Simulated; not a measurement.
Problem. The astatine ion At8+ is in [Xe] 4f14 5d9. Method: scalar-relativistic Kohn-Sham, BLYP, spin-polarised, spherical densities, finite nucleus; Fermi nuclear charge, rms radius of each element as measured or else 0.836 A^(1/3) + 0.57 fm; computed with a radial shooting solver on a logarithmic mesh with Libxc functionals. Open shells are filled with parallel spins first. One electron is removed from 5p, 5s, 4f, 5d in turn, with full relaxation. Which removal costs least, and what does each cost?

Solution. 5d 152.01 eV; 5p 233.18 eV; 5s 304.72 eV; 4f 322.30 eV. The 5d electron leaves first.

Timing: 5 timed runs behind this took 0.2 to 0.22 s of wall time each (median 0.2 s), on one thread (processor not recorded).
